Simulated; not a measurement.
Values are calculated unless marked as measured or tabulated.
Rn III, configuration [Xe] 4f13 5d10 6s2 6p5 (not the ground configuration). Code: a radial shooting solver on a logarithmic mesh with Libxc functionals. Model: scalar-relativistic Kohn-Sham, SCAN, spin-unpolarised, spherical densities, finite nucleus; meta-GGA in the generalised Kohn-Sham scheme; Fermi nuclear charge, rms radius 5.6915 fm.

Normalised radial functions P(r) = r R(r), r in bohr:

```
   r/bohr * 4f, o 5d, + 6p (the largest magnitude, 1.64, reaches the edge; | marks zero, & curves that meet)
0.0009173                             &
 0.001436                             &
 0.002229                             &
 0.003489                             &
 0.005461                             &
 0.008548                             &+
  0.01327                             &+
  0.02077                             *o+
  0.03251                             * &
  0.05089                             |&  o
  0.07902                            +|   *  o
   0.1237                          +  |     o   *
   0.1936                          o  |+                  *
    0.303                   o         |   +                      *
   0.4704                           + o                     *
   0.7363                      +      |         *     o
    1.152                             | * +           o
    1.804                             *     o      +
    2.801                             *o       +
    4.384                             & +
    6.861                             &
```

4f: eigenvalue -261.80 eV, 0 radial nodes, <r> = 0.402 bohr, 90 % of the charge inside 0.628 bohr. 5d: eigenvalue -74.610 eV, 2 radial nodes at r = 0.171, 0.476 bohr, <r> = 1.04 bohr, 90 % of the charge inside 1.53 bohr. 6p: eigenvalue -27.076 eV, 4 radial nodes at r = 0.0650, 0.185, 0.433, 1.02 bohr, <r> = 2.15 bohr, 90 % of the charge inside 3.10 bohr.

The calculation behind this took 0.17 s of wall time on one thread (processor not recorded).
